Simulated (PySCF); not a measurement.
## Ionisation energy of Cf⁵⁵⁺ by level of theory

Cf⁵⁵⁺ [Kr] 4d7 [4d3/2^4 4d5/2^3, M_J = 9/2] → Cf⁵⁶⁺ [Kr] 4d6 [4d3/2^4 4d5/2^2, M_J = 4], as a difference of total energies. Computed with PySCF 2.14 in an uncontracted even-tempered set (16 s from 8.9 bohr⁻², ratio 2.8; 14 p from 12 bohr⁻², ratio 2.8; 9 d from 12 bohr⁻², ratio 2.8; 3 f from 47 bohr⁻², ratio 3), with the two-component X2C-1e Hamiltonian. Correlated levels: [Ar] 3d10 frozen; the 90 highest virtual spinors dropped. "Screened" scales the spin-orbit matrix elements by Boettger's factors to mimic the two-electron term; Breit and QED terms are absent.

| method | ionisation energy (eV) |
| --- | --- |
| GHF (spin-free) | 3451.9 |
| GMP2 (spin-free) | 3452.2 |
| GHF (screened spin-orbit) | 3423.8 |
| GMP2 (screened spin-orbit) | 3423.6 |

Breit and QED terms and the two-electron picture change are absent.

The spin-free rows relax to the high-spin LS determinant and lack the spin-orbit shift.

The labels give the starting determinants; with spin-orbit coupling the two ends relaxed to ⟨J²⟩ = 24.75, ⟨L²⟩ = 16.76, ⟨S²⟩ = 2.65 and ⟨J²⟩ = 20.00, ⟨L²⟩ = 13.97, ⟨S²⟩ = 2.90.

For comparison: 3424 ± 5 eV (theoretical estimate listed by NIST; NIST Atomic Spectra Database, ionization energies).
